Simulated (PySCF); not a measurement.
A survey of $^{19}$F NMR shifts

Theoretical values (PySCF): coordinates at the GFN2-xTB level, shielding tensors at PBE0/pcSseg-1 (GIAO). Gas phase, rapidly exchanging positions averaged, no relativistic terms, a single conformation.

Shieldings were converted by a linear fit to measured shifts: $^{19}$F: δ = 146.13 − 0.903σ +14.6 on sp3 carbon (rms 6.0 ppm, 223 shifts, 7.0 ppm with the 5 outliers that the fit left out vs CFCl3, solution or neat liquid). A few per cent of atoms miss by over 2 rms, more outside the fitted compound classes.

Task: Give the $^{19}$F shifts of `O=CC(F)(F)[Si@@H]1C[SiH2][SiH2]1`, `CO/C(C)=C(/F)C(=O)F`, `C=CC[C@@H]1O[C@H]1OC(F)F`.

Result: 
| compound | environment | δ (ppm) |
| --- | --- | --- |
| [O:1]=[CH:2][C:3]([F:4])([F:5])[Si@@H:6]1[CH2:7][SiH2:8][SiH2:9]1 | F5: fluorine of a CF2 group | -116.0 |
| [O:1]=[CH:2][C:3]([F:4])([F:5])[Si@@H:6]1[CH2:7][SiH2:8][SiH2:9]1 | F4: fluorine of a CF2 group | -134.1 |
| [CH3:1][O:2]/[C:3]([CH3:4])=[C:5](/[F:6])[C:7](=[O:8])[F:9] | F9: fluorine bonded to C | 14.4 |
| [CH3:1][O:2]/[C:3]([CH3:4])=[C:5](/[F:6])[C:7](=[O:8])[F:9] | F6: vinylic fluorine | -174.4 |
| [CH2:1]=[CH:2][CH2:3][C@@H:4]1[O:5][C@H:6]1[O:7][CH:8]([F:9])[F:10] | F9: fluorine of a CF2 group | -84.8 |
| [CH2:1]=[CH:2][CH2:3][C@@H:4]1[O:5][C@H:6]1[O:7][CH:8]([F:9])[F:10] | F10: fluorine of a CF2 group | -91.7 |

Task: Order these by $^{19}$F shift, lowest first.
A. COCCC(=O)F
B. COC(=O)/C=C/C(F)F
C. O=CC[C@@H](F)CO

Result: C (-206.7 ppm, fluorine on an sp3 carbon), B (-124.8 ppm, fluorine of a CF2 group), A (44.3 ppm, fluorine bonded to C).

Timing: 6 timed runs behind this (PBE0/pcSseg-1 NMR shielding; inputs of 14 to 18 atoms) took 15 to 76 s of wall time each (median 55 s), on one thread of various Arm Neoverse and Intel Xeon processors (where recorded). Some hosts were shared with other jobs, which can slow a run.
